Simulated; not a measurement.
Results of a calculation; reference values are marked as such.
Task: Level of theory: scalar-relativistic Kohn-Sham, LDA (Slater exchange, VWN5 correlation), spin-polarised, spherical densities, finite nucleus; open shells are filled with parallel spins first (spin-orbit coupling, left out, can overturn this in heavy ions); Fermi nuclear charge, rms radius of each element as measured or else 0.836 A^(1/3) + 0.57 fm (a radial shooting solver on a logarithmic mesh with Libxc functionals). Response by self-consistent Sternheimer equations with the Hartree and adiabatic LDA kernel, the relativistic mass of each level held fixed and spin-orbit coupling left out. For heavy and open-shell atoms this level of theory can miss by tens of per cent. Rank At3+, Ru, K, Rf+, Xe+, In, Ra (NIST ground configurations) by static dipole polarisability, largest first.

Result: K 254.8, Ra 218.4, In 73.13, Ru 56.32, Rf+ 43.94, Xe+ 18.19, At3+ 11.05 bohr^3.

Cost: 7 timed runs behind this took 0.65 to 4.8 s of wall time each (median 2 s), on one thread (processor not recorded).
